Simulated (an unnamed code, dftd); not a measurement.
Species: BH$_{5}$S, charge 0, singlet. BH5S (SMILES B.S).
B3LYP-D3(BJ)/def2-TZVP minimum from the unnamed code:
```xyz
7

B     -1.2212    -0.6859    -0.0423
H     -1.2348    -1.2061     1.0413
H     -1.9961     0.2243    -0.1696
H     -1.0921    -1.4146    -0.9842
S      0.5157     0.3536     0.0935
H      1.4559    -0.6050    -0.0028
H      0.7226     0.7726    -1.1691
```
Charge 0, spin multiplicity 1.

Quantity: atomisation energy (electronic, to ground-state atoms), in kJ/mol. Open shells are spin-unrestricted; no spin-orbit coupling. Cores are frozen in correlated methods. Rows without X2C or -DK are non-relativistic. CBS(X,Y): correlation extrapolated as X^-3, Hartree-Fock from the larger set (Q,5: extrapolated as (X+1)exp(-9√X)). A bracket is a step between two methods taken in the basis named. The functionals are non-relativistic, so their misses hold any scalar relativity. Double hybrids freeze cores in their MP2 part. '+ core + X2C': CCSD(T) terms for core correlation (cc-pwCVTZ, 1s frozen past Ne) and scalar relativity (cc-pVTZ-DK). For partners of very few electrons the exact lower level stands in for a higher one.

```tsv
level	program	atomisation energy (kJ/mol)	difference against the last row
PBE-D4/def2-TZVPD	unnamed code + dftd4	2019.0	10.1
B3LYP/def2-TZVPD	unnamed code	2004.2	-4.7
PBE0-D4/def2-TZVPD	unnamed code + dftd4	2004.0	-4.9
B2GP-PLYP/def2-TZVPD	unnamed code	1972.1	-36.8
CCSD/cc-pV(D+d)Z	unnamed code	1856.7	-152.2
CCSD/cc-pV(Q+d)Z	unnamed code	1966.7	-42.2
CCSD(T)/CBS(cc-pV(Q+d)Z,cc-pV(5+d)Z) + core + X2C	unnamed code	2008.1	-0.8
CCSDT(Q)/cc-pV(D+d)Z	unnamed code	1872.4	-136.5
CCSDT(Q)/cc-pV(T+d)Z	unnamed code	1962.6	-46.3
CCSD(T)/CBS(cc-pV(Q+d)Z,cc-pV(5+d)Z) + [CCSDT(Q) - CCSD(T)]/cc-pV(T+d)Z + core + X2C	unnamed code	2008.9	0.0
```
